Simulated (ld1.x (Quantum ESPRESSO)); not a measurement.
**Building the RRKJ potential for copper (LDA (PZ), scalar-relativistic).**

The input file (ld1.x (Quantum ESPRESSO) 7.5):

```
&input
   title='Cu', zed=29., rel=1, dft='PZ', iswitch=3,
   config='[Ar] 3d10 4s1 4p0',
   nld=3, rlderiv=3.15, eminld=-2.0, emaxld=5.0, deld=0.02
 /
 &inputp
   pseudotype=2, tm=.false., lloc=0,
   nlcc=.true., new_core_ps=.true., rcore=1.15,
   file_pseudopw='Cu.UPF', file_wfcaegen='ae.wfc', file_wfcncgen='nc.wfc', file_beta='beta', file_chi='chi'
 /
3
4P  2  1   0.00   0.00  2.90  2.90  0.0
3D  3  2  10.00   0.00  1.50  1.50  0.0
4S  1  0   1.00   0.00  2.30  2.30  0.0
 &test
   configts(1)='3d10 4s1 4p0'
 /
```

Command:

```bash
ld1.x < Cu.in > Cu.out
```

Output (shortened: banner, matrices, multipoles, cross overlaps and the repeated all-electron block are left out):

```
Program LD1 v.7.5
     --------------------------- All-electron run ----------------------------

     Cu
     scalar relativistic calculation

     atomic number is 29.00
     dft =PZ   lsd =0 sic =0 latt =0  beta=0.20 tr2=1.0E-14
     Exchange-correlation= PZ
                           (   1   1   0   0   0   0   0)
     mesh =1199 r(mesh) = 100.25372 a.u. xmin = -7.00 dx = 0.01250
     1 Ry =  13.60569312 eV, c = 137.03599908

     n l     nl                  e(Ry)          e(Ha)          e(eV)
     1 0     1S 1( 2.00)      -649.2415      -324.6208     -8833.3811
     2 0     2S 1( 2.00)       -77.9384       -38.9692     -1060.4063
     2 1     2P 1( 6.00)       -67.3571       -33.6786      -916.4405
     3 0     3S 1( 2.00)        -8.3899        -4.1950      -114.1505
     3 1     3P 1( 6.00)        -5.2942        -2.6471       -72.0319
     3 2     3D 1(10.00)        -0.3913        -0.1957        -5.3243
     4 0     4S 1( 1.00)        -0.3576        -0.1788        -4.8648
     4 1     4P 1( 0.00)        -0.0577        -0.0288        -0.7850

     final scf error:  4.2E-15 reached in  29 iterations

     Etot =   -3304.518170 Ry,   -1652.259085 Ha,  -44960.260135 eV

     Ekin =    3352.291624 Ry,    1676.145812 Ha,   45610.251097 eV
     Encl =   -7962.289539 Ry,   -3981.144769 Ha, -108332.468018 eV
     Eh   =    1435.273990 Ry,     717.636995 Ha,   19527.897457 eV
     Exc  =    -129.794245 Ry,     -64.897123 Ha,   -1765.940670 eV

     normalization and overlap integrals

     s(1S/1S) =  1.000000  <r> =   0.0522  <r2> =    0.0037  r(max) =   0.0341
     s(2S/2S) =  1.000000  <r> =   0.2357  <r2> =    0.0655  r(max) =   0.1960
     s(2P/2P) =  1.000000  <r> =   0.2066  <r2> =    0.0524  r(max) =   0.1585
     s(3S/3S) =  1.000000  <r> =   0.7133  <r2> =    0.5889  r(max) =   0.6112
     s(3P/3P) =  1.000000  <r> =   0.7502  <r2> =    0.6671  r(max) =   0.6189
     s(3D/3D) =  1.000000  <r> =   1.0470  <r2> =    1.5711  r(max) =   0.5961
     s(4S/4S) =  1.000000  <r> =   2.8937  <r2> =    9.8815  r(max) =   2.2428
     s(4P/4P) =  1.000000  <r> =   4.8595  <r2> =   29.3066  r(max) =   3.5173

     ------------------------ End of All-electron run ------------------------

     --------------------- Generating NC pseudopotential ---------------------

      Generating local pot.: lloc=0, matching radius rcloc =   2.3000

      Computing core charge for nlcc:

       r > 1.16 : true rho core
      Core charge pseudized with two Bessel functions
      Integrated core pseudo-charge :   8.16

      Wfc   4P  rcut= 2.880  Estimated cut-off energy=       20.75 Ry
      This function has    0 nodes for 0 < r <    2.880

      Wfc   3D  rcut= 1.503  Estimated cut-off energy=      103.82 Ry
      This function has    0 nodes for 0 < r <    1.503

     ------------------- End of pseudopotential generation -------------------

     Computing logarithmic derivative in   3.16285
     Computing logarithmic derivative in   3.16285
     Computing the partial wave expansion
       no projector for channel:   0
     R is outside the sphere for l=    1 j= 0.00
     R is outside the sphere for l=    2 j= 0.00

     ---------------------- Testing the pseudopotential ----------------------

     Cu
     scalar relativistic calculation

     atomic number is 29.00   valence charge is 11.00
     dft =PZ   lsd =0 sic =0 latt =0  beta=0.20 tr2=1.0E-14
     mesh =1199 r(mesh) = 100.25372 xmin = -7.00 dx = 0.01250

     n l     nl             e AE (Ry)        e PS (Ry)    De AE-PS (Ry)
     3 2     3D   1(10.00)       -0.39133       -0.39133        0.00000
     1 0     4S   1( 1.00)       -0.35756       -0.35756        0.00000
     2 1     4P   1( 0.00)       -0.05769       -0.05769        0.00000

     eps = 1.7E-15  iter =  9

     Etot =   -3304.518170 Ry,   -1652.259085 Ha,  -44960.260135 eV
     Etotps =  -109.485151 Ry,     -54.742576 Ha,   -1489.621370 eV

     Ekin =     117.462595 Ry,      58.731298 Ha,    1598.160027 eV
     Encl =    -152.792192 Ry,     -76.396096 Ha,   -2078.843680 eV
     Ehrt =      92.499183 Ry,      46.249592 Ha,    1258.515504 eV
     Ecxc =     -35.846138 Ry,     -17.923069 Ha,    -487.711557 eV
     (Ecc =     -15.226299 Ry,      -7.613150 Ha,    -207.164357 eV)
     Epseu=    -130.808600 Ry,     -65.404300 Ha,   -1779.741663 eV

     ---------------------- End of pseudopotential test ----------------------
```

Generation and configuration tests took about 3.2 s on one core of a shared server CPU.
